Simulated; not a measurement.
The numbers below are computed, except where a source is named.
Species: Mo IV. Configuration: [Kr] 4d3. Code: a radial shooting solver on a logarithmic mesh with Libxc functionals. Model: scalar-relativistic Kohn-Sham, SCAN, spin-unpolarised, spherical densities, finite nucleus; meta-GGA in the generalised Kohn-Sham scheme; Fermi nuclear charge, rms radius 4.4091 fm.

X-ray form factor f0, the Fourier transform of the density (f0(0) = 39):

sin(theta)/lambda (1/angstrom),f0 (electrons)
0.05,38.533
0.1,37.222
0.15,35.300
0.2,33.051
0.25,30.728
0.3,28.510
0.4,24.715
0.5,21.822
0.6,19.578
0.8,16.004
1,12.952
1.25,9.891
1.5,7.828
2,5.803

Run time: the calculation behind this took 0.09 s (wall time) on one thread (processor not recorded).
